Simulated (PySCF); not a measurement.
PySCF job for C4H11NSi, SMILES C[SiH2]N=C(C)C, SMD-PBE0/def2-SVP. Coordinates come from a B3LYP-D3(BJ)/def2-SVP optimisation. The geometry has at least one imaginary mode, so it is a saddle point at that level. This is a generated structure with no PubChem entry under its InChIKey; it may be hypothetical. Other conformers were not sampled.

```python
import numpy as np
from pyscf import gto, scf, dft
from pyscf.solvent import smd

mol = gto.M(
    atom='''
    C     2.84763148   -0.22530824   -0.53695797
    Si    1.17802454   -0.77915182    0.10864375
    N    -0.00130983    0.47155733   -0.23301012
    C    -1.24343285    0.49209967    0.04320985
    C    -1.97213745   -0.63283621    0.76388858
    C    -2.08809390    1.68218873   -0.34527273
    H     2.79961788   -0.04650079   -1.62296428
    H     3.62237779   -0.98470287   -0.34328464
    H     3.15401640    0.71548512   -0.05244624
    H     0.78087345   -2.06751766   -0.54881292
    H     1.26304580   -1.03237672    1.58466657
    H    -1.51935741   -0.79668008    1.75596300
    H    -3.04457119   -0.43306054    0.89971645
    H    -1.86022571   -1.57408721    0.20055653
    H    -2.91327419    1.36723666   -1.00776325
    H    -2.55743421    2.12817665    0.54905812
    H    -1.47204717    2.43438772   -0.85383762
    ''',
    basis='def2-SVP',
    charge=0,
    spin=0,
    max_memory=1600,
    verbose=3,
)
mf = dft.RKS(mol, xc='pbe0').density_fit(auxbasis='def2-universal-jkfit')
mf.grids.level = 3
mf.conv_tol = 1e-9
mf.max_cycle = 100
mf.kernel()
res = {}
for name in ['water', 'acetonitrile', '2-propanol']:
    s = mf.SMD()
    s.with_solvent.solvent, s.with_solvent.sasa_ng = name, 194
    s.kernel(mf.make_rdm1())
    res[name] = (s.e_tot, s.with_solvent.get_cds(), s.dip_moment(), s.mo_energy, s.converged)
    print(f'SMD {name}: dG(solv) = {(s.e_tot - mf.e_tot) * 627.509474:.3f} kcal/mol, of which CDS {res[name][1] * 627.509474:.3f}')
```

Log of the run:

```
converged SCF energy = -502.674381581423
converged SCF energy = -502.674478117277
Dipole moment(X, Y, Z, Debye): -2.06420, -0.36397,  0.66497
SMD water: dG(solv) = -0.061 kcal/mol, of which CDS 4.271
converged SCF energy = -502.680906578099
Dipole moment(X, Y, Z, Debye): -2.04588, -0.35562,  0.65651
SMD acetonitrile: dG(solv) = -4.094 kcal/mol, of which CDS 0.121
converged SCF energy = -502.680889569515
Dipole moment(X, Y, Z, Debye): -2.01830, -0.34343,  0.64394
SMD 2-propanol: dG(solv) = -4.084 kcal/mol, of which CDS -0.044
```

Self-consistency was reached.

Cost: very roughly 4 core-minutes.
